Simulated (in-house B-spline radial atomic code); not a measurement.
Whole-atom quantities along the 37-electron series, configuration [Kr] 4d1. Breit and QED terms are first order and not part of the total energy; the density at the nucleus is averaged over the nuclear charge. Computed with a radial B-spline atomic code at the basis-set limit: Dirac-Hartree-Fock, average of the configuration, finite nuclei.

For ions that NIST doesn't list, the configuration is carried over from the isoelectronic series.

```csv
ion,Z,E/Z² (Eh),Σ<r²> (bohr²),n(0)/Z³ (bohr⁻³),Lamb diamagnetic shielding (ppm),repulsion over attraction,Breit energy (eV),vacuum polarisation (eV),Dirac less non-relativistic energy (Eh)
Np56+,93,-3.0531,1.3303,7.3625,12196.4,0.070181,997.87,-232.03,-2505.56
Pu57+,94,-3.0669,1.2909,7.6256,12415.7,0.069238,1036.51,-246.79,-2636.32
Am58+,95,-3.0808,1.2531,8.0153,12640.6,0.068299,1076.43,-262.85,-2773.73
Cm59+,96,-3.095,1.2167,8.52,12871.2,0.067366,1117.68,-280.29,-2918
Bk60+,97,-3.1092,1.1817,8.9782,13105.9,0.066446,1160.16,-298.63,-3068.24
Cf61+,98,-3.1236,1.148,9.4373,13345.5,0.065538,1203.95,-318.11,-3225.05
Es62+,99,-3.1382,1.1156,9.9493,13590.7,0.064637,1249.15,-338.98,-3389.07
Fm63+,100,?,?,?,?,?,?,?,?
Md64+,101,-3.168,1.0544,11.043,14098.4,0.062861,1343.85,-384.97,-3739.33
No65+,102,-3.1832,1.0254,11.664,14361.8,0.061983,1393.49,-410.45,-3926.49
Lr66+,103,-3.1986,0.9974,12.265,14631.1,0.061116,1444.66,-437.42,-4121.56
Rf67+,104,-3.2142,0.9704,12.971,14908.3,0.060252,1497.55,-466.57,-4325.91
Db68+,105,-3.2301,0.94433,13.727,15193,0.059394,1552.17,-497.79,-4539.47
Sg69+,106,-3.2463,0.91915,14.536,15485.6,0.058541,1608.57,-531.25,-4762.68
Bh70+,107,-3.2628,0.89482,15.404,15786.6,0.057693,1666.84,-567.13,-4995.98
Hs71+,108,-3.2796,0.87129,16.366,16096.9,0.056849,1727.1,-605.8,-5240.14
Mt72+,109,-3.2967,0.84854,17.253,16414.5,0.056015,1789.22,-646.5,-5494.09
Ds73+,110,-3.3141,0.82653,18.25,16742.6,0.055184,1853.5,-690.43,-5759.95
Rg74+,111,-3.3319,0.80521,19.41,17082.5,0.054352,1920.1,-738.17,-6038.78
Cn75+,112,-3.35,0.78457,20.597,17432.8,0.053526,1988.96,-789.15,-6329.85
Fl77+,114,-3.3876,0.74521,23.265,18169.8,0.05188,2134.1,-903.13,-6952.96
Mc78+,115,?,?,?,?,?,?,?,?
Lv79+,116,?,?,?,?,?,?,?,?
Ts80+,117,-3.4474,0.69053,28.175,19380.2,0.049423,2372.47,-1110.14,-8001.53
Og81+,118,-3.4684,0.67337,30.087,19815.2,0.048606,2458.02,-1190.46,-8384.6
```

Problem. Fill in the row of Fm63+.

Solution. E/Z² (Eh): -3.153; Σ<r²> (bohr²): 1.0844; n(0)/Z³ (bohr⁻³): 10.462; Lamb diamagnetic shielding (ppm): 13841.3; repulsion over attraction: 0.063746; Breit energy (eV): 1295.74; vacuum polarisation (eV): -361.15; Dirac less non-relativistic energy (Eh): -3560.22.

Problem. Fill in the row of Mc78+.

Solution. E/Z² (Eh): -3.4071; Σ<r²> (bohr²): 0.72642; n(0)/Z³ (bohr⁻³): 24.814; Lamb diamagnetic shielding (ppm): 18559.2; repulsion over attraction: 0.051058; Breit energy (eV): 2210.72; vacuum polarisation (eV): -967.23; Dirac less non-relativistic energy (Eh): -7286.97.

Problem. Fill in the row of Lv79+.

Solution. E/Z² (Eh): -3.427; Σ<r²> (bohr²): 0.7082; n(0)/Z³ (bohr⁻³): 26.404; Lamb diamagnetic shielding (ppm): 18961.6; repulsion over attraction: 0.050241; Breit energy (eV): 2290.06; vacuum polarisation (eV): -1035.77; Dirac less non-relativistic energy (Eh): -7635.77.

Problem. With what power of Z does the column «vacuum polarisation (eV)» change over this range?

Solution. A fit of the logarithm of its size against log Z from Z = 93 to 118 has slope 6.85.

Timing: 50 timed runs behind this took 0.04 to 1.3 s of wall time each (median 0.3 s), on one thread (processor not recorded).
